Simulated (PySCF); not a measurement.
Geometry:
```
atom   x (Å)   y (Å)   z (Å)
 Sn1   0.003  -0.003   0.003
  C2  -0.020  -0.016   2.245
  N3  -0.032  -0.023   3.409
  C4   0.026   0.008  -2.240
  N5   0.032   0.013  -3.404
  C6   2.246   0.001   0.025
  N7   3.410   0.000   0.036
  C8  -2.239  -0.008  -0.017
  N9  -3.403  -0.011  -0.024
 C10   0.000   2.239   0.009
 N11   0.000   3.404   0.012
 C12   0.005  -2.246  -0.011
 N13   0.004  -3.410  -0.019
```

Total charge -2.

Geometry: PBE0-D3(BJ)/def2-SVP; GIAO absolute shieldings from PySCF 2.14.0 with density-fitted response routines, gas phase, scalar relativity only through the core potential, averaged over equivalent atoms.

At PBE0/pcSseg-1 (def2-TZVP on Sn) (254 basis functions, 69 s wall time on 1 thread of an Arm Neoverse V2, shared host):
```
              atoms  σ (ppm)
C2/C4/C6/C8/C10/C12     39.4
N3/N5/N7/N9/N11/N13    -43.5
```

Question: Estimate the result of repeating the calculation with B3LYP/pcSseg-1 (def2-TZVP on Sn).

Answer: 
| atoms | σ at B3LYP/pcSseg-1 (def2-TZVP on Sn) | change |
| --- | --- | --- |
| C2/C4/C6/C8/C10/C12 | 35.4 | -4.0 |
| N3/N5/N7/N9/N11/N13 | -45.1 | -1.6 |

The largest change is at C2/C4/C6/C8/C10/C12 (carbon bonded to N, Sn). Cost: 254 basis functions, 54 s wall time on 1 thread of an Arm Neoverse V2, shared host.

Sn is described by an effective core potential, so it has no shielding of its own here; spin–orbit effects on the atoms bonded to it, which can be large, are absent, and the values of these neighbours are rough.
